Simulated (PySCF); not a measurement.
# First hyperpolarisability: 2-ethyl-4-methylthiazole, C$_{6}$H$_{9}$NS

Geometry:
| atom | x (Å) | y (Å) | z (Å) |
| --- | --- | --- | --- |
| C1 | -2.979 | -0.109 | 0.884 |
| C2 | -2.065 | -0.041 | -0.336 |
| C3 | -0.633 | -0.338 | -0.026 |
| N4 | 0.329 | 0.532 | -0.058 |
| C5 | 1.536 | -0.012 | 0.301 |
| C6 | 2.755 | 0.849 | 0.321 |
| C7 | 1.487 | -1.345 | 0.618 |
| S8 | -0.120 | -1.934 | 0.461 |
| H9 | -4.016 | 0.138 | 0.609 |
| H10 | -2.980 | -1.116 | 1.329 |
| H11 | -2.652 | 0.599 | 1.659 |
| H12 | -2.075 | 0.968 | -0.772 |
| H13 | -2.425 | -0.733 | -1.115 |
| H14 | 2.901 | 1.329 | -0.659 |
| H15 | 3.654 | 0.270 | 0.567 |
| H16 | 2.644 | 1.657 | 1.062 |
| H17 | 2.305 | -1.994 | 0.926 |

Computed, not measured: PySCF, quadratic response CAM-B3LYP/aug-cc-pVDZ first hyperpolarisability, Taylor convention, gas phase. Geometry: PBE0-D3(BJ)/def2-SVP.

Task: What is the first hyperpolarisability, and how does it disperse?

Result: In 10⁻³⁰ esu, Taylor convention; the vector part is βᵢ = ⅓ Σⱼ (βᵢⱼⱼ + βⱼᵢⱼ + βⱼⱼᵢ); β∥ is 3/5 of the vector part along the dipole, the dipole points from − to +:
| process | λ (nm) | β vector norm | β∥ | β HRS | depolarisation ratio |
| --- | --- | --- | --- | --- | --- |
| static β(0;0,0) | ∞ | 0.97 | -0.51 | 0.39 | 5.54 |
| second harmonic β(−2ω;ω,ω) | 1907 | 1.01 | -0.52 | 0.41 | 5.46 |
| Pockels β(−ω;ω,0) | 1907 | 0.98 | -0.51 | – | – |
| second harmonic β(−2ω;ω,ω) | 1064 | 1.13 | -0.55 | 0.47 | 5.27 |
| Pockels β(−ω;ω,0) | 1064 | 1.02 | -0.52 | – | – |

Task: Which lowest excitations, dipole and polarisabilities go with it?

Result: S1 5.37 eV (f = 0.103); S2 5.59 eV (f = 0.000); S3 5.71 eV (f = 0.001); dipole 0.82 D; isotropic α 97.8 au static, 98.1 au at 1907 nm, 98.8 au at 1064 nm, 99.0 au at 953.5 nm, 102.0 au at 532 nm.

Time and hardware: the PySCF run behind this (17 atoms in its input) took 67 s on one thread of Intel Xeon Platinum 8375C, with a peak memory of 1.2 GiB. The host was shared with other jobs.
